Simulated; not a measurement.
Er II, 67 electrons, occupied as [Xe] 4f12 6s0.75 6p0.25 (fractional occupations, a model configuration). Calculated with a radial shooting solver on a logarithmic mesh with Libxc functionals: Dirac Kohn-Sham, SOGGA, spin-unpolarised, spherical densities, point nucleus; open shells fill j = l - 1/2 first.

Normalised radial functions P(r) = r R(r) (large component), r in bohr:

r,5p1/2,5p3/2,6s1/2
0.004168,0.0216,0.0102,0.0414
0.006682,0.0404,0.0233,0.0502
0.01071,0.0749,0.0504,0.0509
0.01718,0.1310,0.0999,0.0326
0.02754,0.1997,0.1698,-0.0135
0.04415,0.2246,0.2162,-0.0701
0.07077,0.0916,0.1273,-0.0687
0.1135,-0.2120,-0.1532,0.0450
0.1819,-0.2885,-0.2971,0.1139
0.2916,0.2265,0.1382,-0.0740
0.4675,0.4333,0.4474,-0.1430
0.7496,-0.3983,-0.2557,0.1885
1.202,-0.9669,-0.9129,0.2132
1.927,-0.5982,-0.6607,-0.2882
3.064,-0.1427,-0.1887,-0.5986
4.912,-0.0099,-0.0170,-0.3838
7.875,-0.0001,-0.0003,-0.0787
12.63,0.0000,0.0000,-0.0032

5p1/2: eigenvalue -37.105 eV, 3 radial nodes at r = 0.0828, 0.246, 0.621 bohr, <r> = 1.42 bohr, 90 % of the charge inside 2.09 bohr. 5p3/2: eigenvalue -31.726 eV, 3 radial nodes at r = 0.0900, 0.262, 0.660 bohr, <r> = 1.53 bohr, 90 % of the charge inside 2.26 bohr. 6s1/2: eigenvalue -9.088 eV, 5 radial nodes at r = 0.0246, 0.0975, 0.253, 0.589, 1.51 bohr, <r> = 3.63 bohr, 90 % of the charge inside 5.30 bohr.

The calculation behind this took 0.26 s of wall time on one thread (processor not recorded).
